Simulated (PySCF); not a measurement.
Isomers of C7H10F2, one GFN2-xTB conformer each. Single-point energies are computed at PBE0/pcSseg-1 (PySCF, gas phase, no added dispersion term), electronic only.

Question: Rank them by PBE0/pcSseg-1 energy, lowest first (kcal/mol).
A. `[F:1][C@@H:2]1[CH2:3][CH2:4][C:5]2([CH2:6][CH2:7]2)[C@H:8]1[F:9]` with F1–C2–C3–C4 -83°, C2–C3–C4–C5 -37°, C3–C4–C5–C6 -118°, C4–C5–C6–C7 -111°
B. `F[C@@H]1C[C@]2(F)CC[C@H]1C2`
C. `[CH2:1]=[CH:2][CH2:3][CH2:4]/[CH:5]=[CH:6]\[CH:7]([F:8])[F:9]` with C1–C2–C3–C4 120°, C2–C3–C4–C5 66°, C3–C4–C5–C6 -107°, C5–C6–C7–F8 -104°
D. `[CH2:1]=[CH:2][C@@H:3]([CH3:4])[C:5](=[CH2:6])[CH:7]([F:8])[F:9]` with C1–C2–C3–C4 120°, C2–C3–C5–C6 -107°, C3–C5–C7–F8 -174°
E. `[F:1][C@@H:2]1[CH2:3][CH2:4][C:5]2([CH2:6][CH2:7]2)[C@@H:8]1[F:9]` with F1–C2–C3–C4 -77°, C2–C3–C4–C5 -31°, C3–C4–C5–C6 155°, C4–C5–C6–C7 111°

Answer: B (0.0), A (20.4), E (22.6), D (33.6), C (35.2).

As drawn, the highest has two fluorines on one carbon and a C=C bond outside aromatic rings, which the lowest lacks. Neighbours under 2.5 kcal/mol apart (F[C@@H]1CCC2(CC2)[C@H]1F and F[C@@H]1CCC2(CC2)[C@@H]1F; C=C[C@@H](C)C(=C)C(F)F and C=CCC/C=C\C(F)F) can change places with a better method, another conformer or zero-point energy. F[C@@H]1CCC2(CC2)[C@H]1F and F[C@@H]1CCC2(CC2)[C@@H]1F are stereoisomers, 2.2 kcal/mol apart in the conformers taken. GFN2-xTB itself gives, in the same order: 0.0, 20.9, 25.0, 54.9, 56.4. Both levels put the same isomer lowest; measured from each level's own lowest isomer, the values differ by up to 21.3 kcal/mol (C=C[C@@H](C)C(=C)C(F)F: 54.9 against 33.6).

Which frontier levels, dipoles and rotational constants go with these structures?

```csv
SMILES,"HOMO (eV, PBE0/pcSseg-1)",LUMO (eV),dipole (D),"A, B, C (MHz)"
F[C@@H]1C[C@]2(F)CC[C@H]1C2,-8.51,1.12,1.39,"2738, 1488, 1318"
F[C@@H]1CCC2(CC2)[C@H]1F,-8.19,1.28,1.56,"2443, 1415, 1175"
F[C@@H]1CCC2(CC2)[C@@H]1F,-7.95,1.12,2.92,"2402, 1574, 1181"
C=C[C@@H](C)C(=C)C(F)F,-7.77,-0.57,2.37,"2130, 1165, 938.9"
C=CCC/C=C\C(F)F,-7.66,-0.46,2.98,"2332, 896.5, 742.2"
```

Time and hardware: 5 timed runs behind this (PBE0/pcSseg-1 NMR shielding; inputs of 19 atoms) needed 62 to 76 s of wall time each (median 74 s), on one thread of Arm Neoverse N1. The hosts were shared with other jobs.
